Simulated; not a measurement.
H8Si2Sn, SMILES `[SiH3][SnH2][SiH3]`. Total charge 0; spin multiplicity 1. Sn takes the def2 core potential.

```json
{"atom": "Si1", "x (Å)": "1.6783", "y (Å)": "-1.3276", "z (Å)": "-0.2482"}
{"atom": "Sn2", "x (Å)": "0.1327", "y (Å)": "0.6413", "z (Å)": "-0.7973"}
{"atom": "Si3", "x (Å)": "-1.7857", "y (Å)": "0.8086", "z (Å)": "0.8935"}
{"atom": "H4", "x (Å)": "2.7946", "y (Å)": "-1.4189", "z (Å)": "-1.2265"}
{"atom": "H5", "x (Å)": "0.9074", "y (Å)": "-2.5986", "z (Å)": "-0.2822"}
{"atom": "H6", "x (Å)": "2.2492", "y (Å)": "-1.1561", "z (Å)": "1.1141"}
{"atom": "H7", "x (Å)": "1.0320", "y (Å)": "2.0965", "z (Å)": "-0.7909"}
{"atom": "H8", "x (Å)": "-0.5055", "y (Å)": "0.4480", "z (Å)": "-2.3727"}
{"atom": "H9", "x (Å)": "-2.5820", "y (Å)": "-0.4471", "z (Å)": "0.8788"}
{"atom": "H10", "x (Å)": "-1.2366", "y (Å)": "1.0053", "z (Å)": "2.2613"}
{"atom": "H11", "x (Å)": "-2.6843", "y (Å)": "1.9486", "z (Å)": "0.5703"}
```

Q: What are the harmonic wavenumbers in cm⁻¹ at PBE0-D4/def2-TZVP (finite differences of forces, unscaled)? (Best estimate.)

A: the program gave: 64, 68, 69, 258, 297, 316, 379, 409, 512, 516, 574, 592, 718, 845, 873, 937, 938, 940, 941, 1920, 1923, 2212, 2215, 2228, 2228, 2229, 2231.

Q: Is this a minimum?

A: Yes, all 27 modes are real.

Q: Give the ideal-gas thermochemistry at 298.15 K and 1 bar (rigid rotor, harmonic oscillator; point group C2v, symmetry number 2).

A: Zero-point energy 164.1 kJ/mol; H(298) − E = 188.5 kJ/mol; entropy 378.5 J/(mol·K), of which translation 173.8, rotation 110.8, vibration 93.9; G(298) − E = 75.7 kJ/mol. Modes under 100 cm⁻¹ are hindered rotations or soft bends, so the harmonic entropy is rough.

Q: Rotational constants (cm⁻¹)?

A: 0.1562, 0.05594, 0.04324.

Wall-clock times of runs on this molecule (11 atoms): PBE0-D4/def2-TZVP relaxation, 13 s; PBE0-D4/def2-TZVP vibrational analysis, 85 s. They ran on 4 threads (processor not recorded). The program was a development build.
